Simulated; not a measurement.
Input:

```yaml
crystal:
  periodic: [false, false, false]
  atoms:
    - { symbol: B, position_ang: [-0.5274, 1.9696, 0.7143] }
    - { symbol: C, position_ang: [-0.4375, 0.4416, 0.8759] }
    - { symbol: Si, position_ang: [0.6513, -0.2338, -0.4697] }
    - { symbol: C, position_ang: [0.2314, -1.8215, -1.21] }
    - { symbol: O, position_ang: [0.9727, -1.9481, -0.1294] }
    - { symbol: H, position_ang: [-1.638, 2.5119, 0.5121] }
    - { symbol: H, position_ang: [0.4028, 2.7123, 0.7878] }
    - { symbol: H, position_ang: [-1.3949, -0.0135, 0.7901] }
    - { symbol: H, position_ang: [0.0046, 0.2378, 1.9149] }
    - { symbol: H, position_ang: [2.0029, 0.3771, -0.6666] }
    - { symbol: H, position_ang: [-0.8883, -2.1629, -0.964] }
    - { symbol: H, position_ang: [0.6974, -2.1257, -2.1213] }
basis:
  gaussian: { orbitals: def2-SVP }
hamiltonian:
  xc: blyp
  dispersion: d4
relax:
  f_tol: 0.015
  max_steps: 40
```

Launched with:

```bash
$ dft run input.yaml --threads 2 --pin off --max-ram 3072MiB --backend cpu --events-out ev --progress --plain --runs-dir out
```

Hardware: 2 threads of Arm Neoverse V1 (shared host).

Task: Roughly how long does this run take, and how much memory?

Result: 53 s, with a peak of 0.15 GiB, for 23 ionic steps.
